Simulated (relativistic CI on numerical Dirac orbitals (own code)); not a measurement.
# Mt55+: q coefficients and field-shift factors

These numbers are calculated, not measured: Dirac-Coulomb-Breit CI, orbitals from a KLI potential per configuration, derivatives by finite differences, unscaled Slater integrals, QED left out (own radial code, finite nucleus).

Configuration list (outside the closed core [Ar] 3d10 4p6 4d10): 4s2 4f8, 4s 4f9, 4f10. Levels of other configurations are missing.

With x = (α/α₀)² − 1 an excitation energy changes as ω = ω₀ + qx; K = 2q/ω₀ is the relative enhancement. Terms are leading LS components, so labels can repeat. The field-shift factor is F = δν/δ⟨r²⟩ for the transition from the lowest level.

Lowest level 4s2 4f8 5G_6.

```csv
Level,ω₀ (cm⁻¹),q (cm⁻¹),F (GHz/fm²)
4s2 4f8 3F_4,16236,-848.2,0.462
4s2 4f8 3P_2,74205,11880,7.02
4s2 4f8 3P_0,158405,52470,22
4s2 4f8 7F_5,232872,267900,82
4s2 4f8 7F_6,236566,253400,78.8
4s2 4f8 7F_3,251083,268800,83.1
4s2 4f8 5D_4,274104,253400,80.9
4s2 4f8 3M_10,276286,238200,79
4s2 4f8 3I_7,285885,246700,80.7
4s2 4f8 5D_1,286600,280100,87.9
4s2 4f8 3K_8,305372,246500,82.2
4s2 4f8 3G_5,311904,253600,83.6
4s2 4f8 3L_9,314529,243300,82.4
```

At this charge energies of transitions that change n are usually good to better than 1 %, and those within a shell (Δn = 0) to a few per cent.

(1) Which transition from the lowest level has the largest |K|?

Answers

(1) 4s2 4f8 7F_5 at 232872 cm⁻¹, K = 2.3.
